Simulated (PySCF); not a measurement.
These are B3LYP-D3(BJ)/def2-TZVP in PySCF values and carry that method's errors. All species are isolated molecules in the gas phase. One relaxed conformer stands for a flexible species; it need not be the lowest. B3LYP has the VWN-RPA correlation part, as in Gaussian. Excitations are Tamm–Dancoff values on a coarser integration grid. The basis has no diffuse functions, so Rydberg states are missing or too high.

Reference species (SMILES): `NBCN` (neutral, multiplicity 1).

The S1 excitation (TDA) comes out as 5.54 eV and the T1 excitation (TDA) is 5.29 eV.

Changed species: `CNBN` (C–N–B–N torsion 180°).

Problem. Give the shifts of the S1 excitation (TDA) and T1 excitation (TDA).

Solution. the S1 excitation (TDA) rises by 0.35 eV, to 5.89 eV; the T1 excitation (TDA) increases by 0.37 eV, to 5.66 eV.
